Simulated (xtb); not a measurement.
H3Ge, charge +1, singlet, at a GFN2-xTB geometry (a state made from the parent by changing its charge). Base run: xtb with GFN0-xTB.

Input for xtb:
```
$ xtb mol.xyz --gfn 0 --chrg 1 --json

# file mol.xyz
4

Ge     0.00000000    -0.00000000     0.00000000
H     -0.88971183    -1.24841201     0.02427913
H     -0.63613082     1.39498595     0.00780546
H      1.52584266    -0.14657395    -0.03208459
```

The base run was repeated with changes; each row names its change, and settings that it needs were set with it.

```
change        ΔE vs base (kcal/mol)  HOMO-LUMO gap (eV)
------------  ---------------------  ------------------
base                          0.000                5.35
etemp = 10                    0.000                5.35
etemp = 3000                 -0.001                5.35
etemp = 5000                 -0.113                5.35
etemp = 1000                  0.000                5.35
```
